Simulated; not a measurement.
Program: an electronic-structure code.

Input:

```yaml
crystal:
  periodic: [false, false, false]
  atoms:
    - { symbol: Ge, position_ang: [-0.236622, -0.413483, -0.039117] }
    - { symbol: O, position_ang: [-0.30632, -0.43389, 1.737664] }
    - { symbol: H, position_ang: [-0.069309, 0.451568, 2.079072] }
    - { symbol: O, position_ang: [1.388354, -0.38233, -0.776869] }
    - { symbol: H, position_ang: [1.741614, -1.290987, -0.832694] }
    - { symbol: O, position_ang: [-1.02321, 1.098433, -0.570465] }
    - { symbol: H, position_ang: [-0.69791, 1.336923, -1.460031] }
    - { symbol: O, position_ang: [-1.000677, -1.929079, -0.573603] }
    - { symbol: H, position_ang: [-1.69213, -2.189746, 0.06467] }
    - { symbol: P, position_ang: [1.857654, 2.823357, 1.518648] }
    - { symbol: H, position_ang: [2.355818, 1.650491, 0.845773] }
    - { symbol: H, position_ang: [0.574453, 2.710212, 0.869627] }
    - { symbol: H, position_ang: [1.426986, 2.06403, 2.668726] }
basis:
  gaussian: { orbitals: def2-SVP }
hamiltonian:
  xc: pbe
neb:
  order_check: false
  images: 9
  f_tol: 0.05
  max_iterations: 8
  final_atoms:
    - { symbol: Ge, position: [0.77683706, 0.46859172, 0.01750139] }
    - { symbol: O, position: [-1.64371866, -0.56427403, 2.06225331] }
    - { symbol: H, position: [-1.67308698, 0.12779776, 1.34802954] }
    - { symbol: O, position: [1.0800758, 0.06964263, -1.70867269] }
    - { symbol: H, position: [1.13829671, -0.90438564, -1.77708023] }
    - { symbol: O, position: [-0.92366868, 1.15917371, 0.05774097] }
    - { symbol: H, position: [-1.31197465, 1.04683738, -0.83328121] }
    - { symbol: O, position: [0.77144344, -1.05013978, 0.93631202] }
    - { symbol: H, position: [-0.08799881, -1.07422572, 1.45909879] }
    - { symbol: P, position: [2.16367232, 2.1185861, 0.89089958] }
    - { symbol: H, position: [3.33390091, 1.33579243, 0.58207252] }
    - { symbol: H, position: [2.20741856, 2.80168449, -0.37796391] }
    - { symbol: H, position: [-1.51249601, -0.03958206, 2.87449093] }
  initial_path: idpp
```

Command:

```bash
$ dft run input.yaml --threads 4 --pin off --max-ram 5120MiB --backend cpu --events-out ev --progress --plain --runs-dir out
```

Task: Does this input run?

Result: The input was rejected before any iteration.

```
Error: 13 input errors — fix all and re-run
  1. invalid value for `neb.final_atoms`: atom 0 takes position alone, and under basis.gaussian position_ang alone
  2. invalid value for `neb.final_atoms`: atom 1 takes position alone, and under basis.gaussian position_ang alone
  3. invalid value for `neb.final_atoms`: atom 2 takes position alone, and under basis.gaussian position_ang alone
  4. invalid value for `neb.final_atoms`: atom 3 takes position alone, and under basis.gaussian position_ang alone
  5. invalid value for `neb.final_atoms`: atom 4 takes position alone, and under basis.gaussian position_ang alone
  6. invalid value for `neb.final_atoms`: atom 5 takes position alone, and under basis.gaussian position_ang alone
  7. invalid value for `neb.final_atoms`: atom 6 takes position alone, and under basis.gaussian position_ang alone
  8. invalid value for `neb.final_atoms`: atom 7 takes position alone, and under basis.gaussian position_ang alone
  9. invalid value for `neb.final_atoms`: atom 8 takes position alone, and under basis.gaussian position_ang alone
 10. invalid value for `neb.final_atoms`: atom 9 takes position alone, and under basis.gaussian position_ang alone
 11. invalid value for `neb.final_atoms`: atom 10 takes position alone, and under basis.gaussian position_ang alone
 12. invalid value for `neb.final_atoms`: atom 11 takes position alone, and under basis.gaussian position_ang alone
 13. invalid value for `neb.final_atoms`: atom 12 takes position alone, and under basis.gaussian position_ang alone
```

Run time: the PBE/def2-SVP path search behind this (13 atoms in its input) lasted 0.03 s of wall time on 4 threads of Arm Neoverse V1. The host was shared, so the time is rough. The program was a development build.
